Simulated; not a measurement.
Relaxation of [HfCl2(OSiH3)]+ (multiplicity 1). Method: PBE0/def2-TZVP with def2 ECPs, unrestricted.

Input:
```yaml
crystal:
  periodic: [false, false, false]
  atoms:
    - { symbol: Hf, position_ang: [0.9526, 0.0322, 1.45] }
    - { symbol: Cl, position_ang: [0.3037, -0.7342, 3.4749] }
    - { symbol: Cl, position_ang: [1.3246, 2.1803, 1.8746] }
    - { symbol: O, position_ang: [-0.3276, -0.1135, 0.2049] }
    - { symbol: Si, position_ang: [-0.5474, -0.309, -1.492] }
    - { symbol: H, position_ang: [-0.0751, 0.9673, -2.0507] }
    - { symbol: H, position_ang: [-1.9733, -0.6016, -1.6539] }
    - { symbol: H, position_ang: [0.3425, -1.4214, -1.8078] }
basis:
  gaussian: { orbitals: def2-TZVP }
hamiltonian:
  xc: pbe0
total_charge: 1
magnetization:
  spin_polarized: true
  initial_magnetization: 0
relax:
  f_tol: 0.004
  max_steps: 150
  escape_saddle: false
```

Output:

```
[...]
these checks for a lower state are left out or cut short: starts, cluster_reference, orbital_swaps, neighbouring_geometries, increment
integrals: 0.16 GiB planned
1480 factors; their error is unknown
mean field: 1.91 GiB planned
mean field -36312.53995423 eV, -1334.4612297945 hartree, gradient 2.1e-5 eV, S^2 0.000000; 0 other end points of the search recorded, 0 dependent functions left out
the calculation of the forces begins
reference -36312.53999587 eV, -1334.4612313246 hartree; 35, 35 occupied and 165, 165 virtual orbitals, 1480 factors
relax step  22: F+E_penalty+E_count = -36312.53995423 eV  Δ(F+E_penalty+E_count) = -3.451e-5 eV  max|allowed force component| = 1.072e-2 eV/Å  Δτ_max = 0.0038 Å  (35 SCF iters, accepted)
these checks for a lower state are left out or cut short: starts, cluster_reference, orbital_swaps, neighbouring_geometries, increment
integrals: 0.16 GiB planned
1480 factors; their error is unknown
mean field: 1.91 GiB planned
mean field -36312.53998021 eV, -1334.4612307490 hartree, gradient 2.2e-5 eV, S^2 0.000000; 0 other end points of the search recorded, 0 dependent functions left out
the calculation of the forces begins
reference -36312.54002184 eV, -1334.4612322791 hartree; 35, 35 occupied and 165, 165 virtual orbitals, 1480 factors
relax step  23: F+E_penalty+E_count = -36312.53998021 eV  Δ(F+E_penalty+E_count) = -2.597e-5 eV  max|allowed force component| = 5.796e-3 eV/Å  Δτ_max = 0.0080 Å  (32 SCF iters, accepted)
these checks for a lower state are left out or cut short: starts, cluster_reference, orbital_swaps, neighbouring_geometries, increment
integrals: 0.16 GiB planned
1480 factors; their error is unknown
mean field: 1.91 GiB planned
mean field -36312.54001057 eV, -1334.4612318648 hartree, gradient 2.2e-5 eV, S^2 0.000000; 0 other end points of the search recorded, 0 dependent functions left out
the calculation of the forces begins
reference -36312.54005220 eV, -1334.4612333946 hartree; 35, 35 occupied and 165, 165 virtual orbitals, 1480 factors
relax step  24: F+E_penalty+E_count = -36312.54001057 eV  Δ(F+E_penalty+E_count) = -3.036e-5 eV  max|allowed force component| = 4.766e-3 eV/Å  Δτ_max = 0.0237 Å  (32 SCF iters, accepted)
these checks for a lower state are left out or cut short: starts, cluster_reference, orbital_swaps, neighbouring_geometries, increment
integrals: 0.16 GiB planned
1480 factors; their error is unknown
mean field: 1.91 GiB planned
mean field -36312.53999376 eV, -1334.4612312469 hartree, gradient 8.3e-6 eV, S^2 0.000000; 0 other end points of the search recorded, 0 dependent functions left out
the calculation of the forces begins
reference -36312.54003537 eV, -1334.4612327761 hartree; 35, 35 occupied and 165, 165 virtual orbitals, 1480 factors
relax step  25: F+E_penalty+E_count = -36312.53999376 eV  Δ(F+E_penalty+E_count) = +1.682e-5 eV  max|allowed force component| = 2.170e-2 eV/Å  Δτ_max = 0.0566 Å  (33 SCF iters, rejected (line search))
these checks for a lower state are left out or cut short: starts, cluster_reference, orbital_swaps, neighbouring_geometries, increment
integrals: 0.16 GiB planned
1480 factors; their error is unknown
mean field: 1.91 GiB planned
mean field evaluation 192: about -36312.4092 eV, gradient 5.8e0 eV
mean field -36312.54003518 eV, -1334.4612327693 hartree, gradient 1.5e-5 eV, S^2 0.000000; 0 other end points of the search recorded, 0 dependent functions left out
the calculation of the forces begins
reference -36312.54007680 eV, -1334.4612342987 hartree; 35, 35 occupied and 165, 165 virtual orbitals, 1480 factors
relax step  26: F+E_penalty+E_count = -36312.54003518 eV  Δ(F+E_penalty+E_count) = -2.461e-5 eV  max|allowed force component| = 4.388e-3 eV/Å  Δτ_max = 0.0275 Å  (33 SCF iters, accepted)
these checks for a lower state are left out or cut short: starts, cluster_reference, orbital_swaps, neighbouring_geometries, increment
integrals: 0.16 GiB planned
1480 factors; their error is unknown
mean field: 1.92 GiB planned
mean field -36312.54003220 eV, -1334.4612326597 hartree, gradient 1.8e-5 eV, S^2 0.000000; 0 other end points of the search recorded, 0 dependent functions left out
the calculation of the forces begins
reference -36312.54007381 eV, -1334.4612341889 hartree; 35, 35 occupied and 165, 165 virtual orbitals, 1480 factors
relax step  27: F+E_penalty+E_count = -36312.54003220 eV  Δ(F+E_penalty+E_count) = +2.980e-6 eV  max|allowed force component| = 1.325e-2 eV/Å  Δτ_max = 0.0316 Å  (33 SCF iters, rejected (line search))
these checks for a lower state are left out or cut short: starts, cluster_reference, orbital_swaps, neighbouring_geometries, increment
integrals: 0.16 GiB planned
1480 factors; their error is unknown
mean field: 1.91 GiB planned
mean field -36312.54004734 eV, -1334.4612332161 hartree, gradient 1.1e-5 eV, S^2 0.000000; 0 other end points of the search recorded, 0 dependent functions left out
the calculation of the forces begins
reference -36312.54008895 eV, -1334.4612347454 hartree; 35, 35 occupied and 165, 165 virtual orbitals, 1480 factors
relax step  28: F+E_penalty+E_count = -36312.54004734 eV  Δ(F+E_penalty+E_count) = -1.216e-5 eV  max|allowed force component| = 3.703e-3 eV/Å  Δτ_max = 0.0155 Å  (33 SCF iters, accepted)
these checks for a lower state are left out or cut short: starts, cluster_reference, orbital_swaps, neighbouring_geometries, increment
integrals: 0.16 GiB planned
1480 factors; their error is unknown
mean field: 1.91 GiB planned
mean field -36312.54005131 eV, -1334.4612333620 hartree, gradient 2.7e-5 eV, S^2 0.000000; 0 other end points of the search recorded, 0 dependent functions left out
the calculation of the forces begins
reference -36312.54009292 eV, -1334.4612348912 hartree; 35, 35 occupied and 165, 165 virtual orbitals, 1480 factors
relax step  29: F+E_penalty+E_count = -36312.54005131 eV  Δ(F+E_penalty+E_count) = -3.971e-6 eV  max|allowed force component| = 4.880e-3 eV/Å  Δτ_max = 0.0136 Å  (31 SCF iters, accepted)
these checks for a lower state are left out or cut short: starts, cluster_reference, orbital_swaps, neighbouring_geometries, increment
integrals: 0.16 GiB planned
1480 factors; their error is unknown
mean field: 1.91 GiB planned
mean field evaluation 224: about -36312.5401 eV, gradient 2.1e-4 eV
mean field -36312.54005415 eV, -1334.4612334664 hartree, gradient 2.1e-5 eV, S^2 0.000000; 0 other end points of the search recorded, 0 dependent functions left out
the calculation of the forces begins
reference -36312.54009576 eV, -1334.4612349956 hartree; 35, 35 occupied and 165, 165 virtual orbitals, 1480 factors
relax step  30: F+E_penalty+E_count = -36312.54005415 eV  Δ(F+E_penalty+E_count) = -2.841e-6 eV  max|allowed force component| = 3.842e-3 eV/Å  Δτ_max = 0.0038 Å  (34 SCF iters, accepted)
these checks for a lower state are left out or cut short: starts, cluster_reference, orbital_swaps, neighbouring_geometries, increment
integrals: 0.16 GiB planned
1480 factors; their error is unknown
mean field: 1.92 GiB planned
mean field -36312.54006017 eV, -1334.4612336875 hartree, gradient 1.1e-5 eV, S^2 0.000000; 0 other end points of the search recorded, 0 dependent functions left out
the calculation of the forces begins
reference -36312.54010177 eV, -1334.4612352165 hartree; 35, 35 occupied and 165, 165 virtual orbitals, 1480 factors
relax step  31: F+E_penalty+E_count = -36312.54006017 eV  Δ(F+E_penalty+E_count) = -6.017e-6 eV  max|allowed force component| = 3.003e-3 eV/Å  Δτ_max = 0.0153 Å  (32 SCF iters, accepted)
integrals: 0.16 GiB planned
1480 factors; their error is unknown
mean field: 1.92 GiB planned
mean field -36312.54006017 eV, -1334.4612336875 hartree, gradient 1.2e-5 eV, S^2 0.000000; 1 other end points of the search recorded, 0 dependent functions left out
the calculation of the forces begins
reference -36312.54010177 eV, -1334.4612352165 hartree; 35, 35 occupied and 165, 165 virtual orbitals, 1480 factors
Total energy: -36312.54010177 eV, -1334.4612352165 hartree
Atom 0 at     1.084326     0.056283     1.688491 Å, force     0.001056     0.002123    -0.002255 eV/Å
Atom 1 at    -0.433002    -0.583135     3.260857 Å, force    -0.000781    -0.000261     0.001277 eV/Å
Atom 2 at     1.553405     2.275207     1.889887 Å, force    -0.000186    -0.001734     0.000392 eV/Å
Atom 3 at     0.368038    -0.247458     0.016770 Å, force    -0.001270     0.000141    -0.000844 eV/Å
Atom 4 at    -0.496556    -0.354345    -1.458406 Å, force    -0.000000    -0.002254    -0.001550 eV/Å
Atom 5 at    -0.511369     1.012474    -2.014618 Å, force    -0.000024    -0.002375     0.001221 eV/Å
Atom 6 at    -1.839106    -0.852099    -1.101022 Å, force     0.003003     0.001480    -0.000844 eV/Å
Atom 7 at     0.274265    -1.306828    -2.281958 Å, force    -0.001798     0.002879     0.002602 eV/Å
Dipole moment:     0.531459    -0.519668    -0.312838 e Å
```

Vibrations at the relaxed geometry, end of the output:

```
Total energy: -36312.54009749 eV, -1334.4612350591 hartree
Atom 0 at     1.084326     0.056283     1.688490 Å, force     0.001523     0.002009    -0.002332 eV/Å
Atom 1 at    -0.433003    -0.583135     3.260857 Å, force    -0.000958    -0.000112     0.001203 eV/Å
Atom 2 at     1.553405     2.275208     1.889887 Å, force    -0.000335    -0.001690     0.000529 eV/Å
Atom 3 at     0.368038    -0.247458     0.016770 Å, force    -0.001321     0.000039    -0.000934 eV/Å
Atom 4 at    -0.496556    -0.354345    -1.458406 Å, force    -0.000068    -0.002220    -0.001517 eV/Å
Atom 5 at    -0.511369     1.012474    -2.014618 Å, force    -0.000023    -0.002352     0.001242 eV/Å
Atom 6 at    -1.839106    -0.852099    -1.101022 Å, force     0.002982     0.001461    -0.000814 eV/Å
Atom 7 at     0.274265    -1.306828    -2.281958 Å, force    -0.001800     0.002864     0.002621 eV/Å
Dipole moment:     0.531459    -0.519669    -0.312837 e Å
Vibrations: 32.23 52.61 58.41 102.43 176.59 199.38 391.41 426.83 430.59 702.57 707.09 909.95 940.34 942.35 1024.22 2272.06 2296.25 2299.03 cm⁻¹, zero-point energy 0.865678 eV
```

Outcome: it keeps its Hf–Cl, Hf–O, O–Si and Si–H bonds while the bent Hf–O–Si unit opens to nearly linear (the Hf1···Si5 contact across the oxygen, within the distance limit at the start but not a real bond, moves outside it), and the Hf centre is pyramidal, angles summing to 328°; minimum. Spin–orbit coupling is left out, which matters for heavy atoms. No other multiplicity that converged ends lower. <S²> = 0.00. Bonds are judged by distance (1.2 times the sum of covalent radii, 1.32 for bridging hydrogen, 1.5 where pieces are held stiffly; atoms across a flat four-ring of two O, N, S or halogen bridges, and doubly bridged s-block atoms, are not joined). Atom labels in these lines count from 1, the log counts from 0.
